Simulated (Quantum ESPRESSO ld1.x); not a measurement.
Species: Md LVII. Configuration: [Kr] 4d9. Calculated with ld1.x of Quantum ESPRESSO 7.5: Dirac Kohn-Sham, relativistic LDA (MacDonald-Vosko exchange, VWN5 correlation), spin-unpolarised, spherical densities, point nucleus; open shells fill j = l - 1/2 first.

Normalised radial functions P(r) = r R(r) (large component), r in bohr:

| r | 4s1/2 | 5s1/2 |
|---|---|---|
| 0.001054 | 0.4394 | 0.2833 |
| 0.001198 | 0.4696 | 0.3028 |
| 0.001362 | 0.5005 | 0.3227 |
| 0.001547 | 0.5316 | 0.3427 |
| 0.001745 | 0.5605 | 0.3613 |
| 0.001983 | 0.5905 | 0.3806 |
| 0.002254 | 0.6189 | 0.3987 |
| 0.002562 | 0.6445 | 0.4152 |
| 0.002888 | 0.6651 | 0.4283 |
| 0.003283 | 0.6820 | 0.4390 |
| 0.003731 | 0.6920 | 0.4453 |
| 0.00424 | 0.6932 | 0.4458 |
| 0.004781 | 0.6845 | 0.4400 |
| 0.005434 | 0.6625 | 0.4254 |
| 0.006176 | 0.6249 | 0.4008 |
| 0.007019 | 0.5693 | 0.3644 |
| 0.007914 | 0.4988 | 0.3185 |
| 0.008995 | 0.4022 | 0.2556 |
| 0.01022 | 0.2823 | 0.1777 |
| 0.01162 | 0.1394 | 0.0850 |
| 0.0131 | -0.0139 | -0.0143 |
| 0.01489 | -0.1944 | -0.1309 |
| 0.01692 | -0.3854 | -0.2541 |
| 0.01923 | -0.5769 | -0.3769 |
| 0.02169 | -0.7443 | -0.4836 |
| 0.02465 | -0.8937 | -0.5773 |
| 0.02801 | -0.9930 | -0.6374 |
| 0.03184 | -1.0209 | -0.6498 |
| 0.0359 | -0.9647 | -0.6065 |
| 0.0408 | -0.8029 | -0.4933 |
| 0.04637 | -0.5317 | -0.3088 |
| 0.0527 | -0.1615 | -0.0616 |
| 0.05942 | 0.2487 | 0.2072 |
| 0.06753 | 0.7053 | 0.4982 |
| 0.07676 | 1.1127 | 0.7442 |
| 0.08724 | 1.3899 | 0.8880 |
| 0.09836 | 1.4623 | 0.8832 |
| 0.1118 | 1.2873 | 0.6979 |
| 0.1271 | 0.8395 | 0.3309 |
| 0.1444 | 0.1633 | -0.1644 |
| 0.1628 | -0.5860 | -0.6520 |
| 0.1851 | -1.3698 | -1.0639 |
| 0.2103 | -1.9867 | -1.2263 |
| 0.239 | -2.3176 | -1.0457 |
| 0.2695 | -2.3266 | -0.5624 |
| 0.3063 | -2.0532 | 0.1852 |
| 0.3482 | -1.5951 | 0.9785 |
| 0.3957 | -1.0882 | 1.5947 |
| 0.4461 | -0.6712 | 1.8655 |
| 0.5071 | -0.3470 | 1.7899 |
| 0.5763 | -0.1523 | 1.4309 |
| 0.655 | -0.0557 | 0.9604 |
| 0.7385 | -0.0180 | 0.5616 |
| 0.8394 | -0.0043 | 0.2634 |
| 0.954 | -0.0008 | 0.1004 |
| 1.084 | -0.0001 | 0.0304 |
| 1.222 | 0.0000 | 0.0079 |
| 1.389 | 0.0000 | 0.0014 |

4s1/2: eigenvalue -4579.8 eV, 3 radial nodes at r = 0.0130, 0.0553, 0.148 bohr, <r> = 0.259 bohr, 90 % of the charge inside 0.369 bohr. 5s1/2 (empty): eigenvalue -2570.3 eV, 4 radial nodes at r = 0.0129, 0.0542, 0.139, 0.297 bohr, <r> = 0.451 bohr, 90 % of the charge inside 0.626 bohr.

Time and hardware: the run behind this took 0.76 s on one thread of Intel Xeon at 2.6 GHz. The host was shared, so the time is rough.
